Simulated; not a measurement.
All-electron atom: the actinium ion Ac30+ in [Kr] 4d10 4f13. Calculated with a radial shooting solver on a logarithmic mesh with Libxc functionals: scalar-relativistic Kohn-Sham, PBE, spin-unpolarised, spherical densities, point nucleus.

Unscreened Slater integrals over Kohn-Sham orbitals (eV).

F0(4f,4f): 69.140
F2(4f,4f): 36.042
F4(4f,4f): 23.368
F6(4f,4f): 17.046
F0(4f,4d): 67.394
F2(4f,4d): 33.694
F4(4f,4d): 21.893
G1(4f,4d): 36.575
G3(4f,4d): 24.509
G5(4f,4d): 17.790
F0(4f,4p): 68.344
F2(4f,4p): 34.675
G2(4f,4p): 28.904
G4(4f,4p): 20.766
F0(4f,4s): 70.697
G3(4f,4s): 25.705
F0(4d,4d): 66.701
F2(4d,4d): 34.093
F4(4d,4d): 23.067
F0(4d,4p): 67.534
F2(4d,4p): 34.749
G1(4d,4p): 43.710
G3(4d,4p): 27.741
F0(4d,4s): 69.614
G2(4d,4s): 34.726
F0(4p,4p): 68.534
F2(4p,4p): 35.822
F0(4p,4s): 70.673
G1(4p,4s): 47.514
F0(4s,4s): 73.110

Derived for the open shells (J is the average intra-shell exchange parameter used in DFT+U). 4f: F4/F2 = 0.648, F6/F2 = 0.473, J = (286 F2 + 195 F4 + 250 F6)/6435 = 2.972 eV.

Time and hardware: the calculation behind this took 0.13 s of wall time on one thread (processor not recorded).
